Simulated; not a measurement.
Spin polarisation of the 5f5 shell in Np2+. Start: [Rn] 5f(up 2.5, down 2.5); electrons of 5f are moved from spin down to spin up, other shells keep equal spins. All-electron calculation, scalar-relativistic Kohn-Sham, PBE, spin-polarised, spherical densities, point nucleus. Program: a radial shooting solver on a logarithmic mesh with Libxc functionals.

| moment (Bohr magnetons) | E - E(0) (eV) | e(5f up) (eV) | e(5f down) (eV) | 6p down minus up (eV) |
|---|---|---|---|---|
| 0 | 0.000 | -14.322 | -14.322 | 0.000 |
| 1 | -0.129 | -14.567 | -14.049 | 0.429 |
| 2 | -0.518 | -14.783 | -13.748 | 0.860 |
| 3 | -1.165 | -14.969 | -13.416 | 1.293 |
| 4 | -2.072 | -15.125 | -13.054 | 1.729 |
| 5 | -3.237 | -15.250 | -12.660 | 2.171 |

At moment 5 the spin-polarisation energy is -3.237 eV and the 5f exchange splitting 2.590 eV, that is 0.518 eV per Bohr magneton; E = -I m^2/4 would give I = 0.518 eV.

Timing: 6 timed runs behind this took 0.48 to 0.49 s of wall time each (median 0.48 s), on one thread (processor not recorded).
